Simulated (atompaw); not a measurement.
**Building the PAW (atompaw) potential for technetium (Tc) (LDA (PW92), scalar-relativistic).**

Input for atompaw 4.2.0.5:

```
Tc 43
LDA-PW scalarrelativistic loggrid 1500 logderivrange -3 5 201
5 5 4 0 0 0
5 0 1.5
5 1 0
4 2 5
0 0 0
c
c
c
c
v
c
c
c
v
c
v
2
3.00 2.80 2.05 2.75
y
4.1
n
y
2.75
n
y
0.65
n
custom polynom vanderbiltortho besselshape
3 0.5 troulliermartins
3.00
3.00
3.00
3.00
3.00
3.00
PWSCFOUT
UPFDX 0.0125d0 UPFXMIN -7.d0 UPFZMESH 43.d0
END
```

Command:

```bash
atompaw < Tc.input > Tc.log
```

Output (summary file):

```
[... start of the log left out ...]
   Valence                  :     -262.60277851618520

 PAW parameters:
       lmax =            2
         rc =    3.0147522391435491
        irc =         1119
   rc_shape =    2.8141891613399541
    rc_vloc =    2.0644709928851461
    rc_core =    2.7661687995896975
   Vloc: Norm-conserving Troullier-Martins with l= 3;e=   5.0000E-01
   Projector type: polynomial pseudization + Vanderbilt ortho.
   Bessel compensation charge shape zeroed at   2.8142E+00

 Number of basis functions     6
 No.   n  nodes  l      Energy         Cp coeff         Occ
  1    5    4    0   -0.6169191E+00  0.8816919E+01  0.1500000E+01
  2  999    5    0    0.4100000E+01  0.1017704E+00  0.0000000E+00
  3    5    3    1   -0.3074879E+00  0.4186010E+02  0.0000000E+00
  4  999    4    1    0.2750000E+01  0.3155794E+00  0.0000000E+00
  5    4    1    2   -0.7660156E+00  0.2796707E+01  0.5000000E+01
  6  999    2    2    0.6500000E+00 -0.2652587E+01  0.0000000E+00

 Eigenvalues of overlap operator (in the basis of projectors):
    1       -9.16102694E-03
    2        2.18281941E-02
    3        2.95807162E+00
    4        2.68114108E+01
    5        1.34068632E+02
    6        1.65848542E+03

The overlap operator has at least one negative eigenvalue!
It might be not positive definite...
Program is stopping.
This probably means that your projectors are too similar
or that your PAW basis is incomplete.
Advice: try to change your input parameters (f.i. : reference energies).
```

The run stopped because the overlap operator built from these waves and projectors is not positive definite.

The run took about 7 s on one core of a shared server CPU.
